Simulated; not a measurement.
Trend from Sc to Lr: ionisation energy by Delta-SCF between NIST ground configurations, and size. Calculated with a radial shooting solver on a logarithmic mesh with Libxc functionals: scalar-relativistic Kohn-Sham, PBE, spin-polarised, spherical densities, finite nucleus; open shells are filled with parallel spins first (spin-orbit coupling, left out, can overturn this in heavy ions); Fermi nuclear charge, rms radius of each element as measured or else 0.836 A^(1/3) + 0.57 fm.

species	configuration	configuration of the ion	IE (eV)	NIST (eV)	kind	-e(HOMO) (eV)	r at 0.001 e/bohr^3 (bohr)
Sc	[Ar] 3d1 4s2	[Ar] 3d1 4s1	6.461	6.561	exp.	3.512 (3d)	4.96
Lu	[Xe] 4f14 5d1 6s2	[Xe] 4f14 6s2	5.379	5.426	exp.	1.951 (5d)	5.06
Lr	[Rn] 5f14 7s2 7p1	[Rn] 5f14 7s2	4.009	4.96	exp.	2.120 (7p)	5.29

Reference values: NIST Atomic Spectra Database (exp. = measured, semi-emp. = semi-empirical, theory = theoretical value adopted there). Open shells are spherical and high-spin; term and fine-structure splittings are not resolved. Spin-orbit splitting is averaged out at the scalar-relativistic level.

Run times: 6 timed runs behind this took 0.11 to 0.28 s of wall time each (median 0.24 s), on one thread (processor not recorded).
